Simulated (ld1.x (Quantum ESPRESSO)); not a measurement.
**An all-electron radial function and its pseudo partner (polonium)**

Columns: radius, all-electron u(r) and pseudo u(r) of the 6p shell (level -5.79 eV) of polonium in the configuration [Xe] 4f14 5d10 6s1.75 6p4.25; PBE, scalar-relativistic, TM scheme, ld1.x (Quantum ESPRESSO) 7.5.

```
r (bohr)  all-electron  pseudo
   0.113       -0.1352  0.0020
   0.225        0.0931  0.0081
   0.338        0.1879  0.0185
   0.450        0.0074  0.0335
   0.563       -0.1964  0.0536
   0.675       -0.3023  0.0791
   0.788       -0.3028  0.1110
   0.900       -0.2276  0.1493
   1.013       -0.1095  0.1947
   1.125        0.0230  0.2463
   1.238        0.1549  0.3040
   1.350        0.2742  0.3649
   1.463        0.3783  0.4274
   1.575        0.4639  0.4872
   1.688        0.5329  0.5421
   1.800        0.5853  0.5882
   1.913        0.6240  0.6246
   2.025        0.6500  0.6501
   2.138        0.6656  0.6656
   2.250        0.6723  0.6723
   2.363        0.6716  0.6716
   2.475        0.6650  0.6650
   2.588        0.6535  0.6535
   2.700        0.6383  0.6383
   2.813        0.6199  0.6199
   2.925        0.5995  0.5995
```

Q: How many radial nodes do the two functions have?

A: The all-electron 6p function has n − l − 1 = 4 (the table is too coarse to show those close to the nucleus); the pseudo-wave has 0, since the states of the same l below it are removed with the core.

Q: At about which radius was the pseudo-wave matched?

A: 2.25 bohr. The columns agree to 0.0005 from 2.02 bohr on; several derivatives are matched, so the curves merge somewhat inside the radius.

Q: Where does each function peak?

A: Outermost all-electron maximum near 2.25 bohr, pseudo maximum near 2.25 bohr (to the table’s step).

Q: Is the pseudo-wave norm-conserving?

A: Yes: the TM scheme keeps the norm inside the radius equal to the all-electron one, which fixes the energy derivative of the logarithmic derivative at the level.

Time and hardware: the run behind this needed 2.2 s on one thread (processor not recorded).
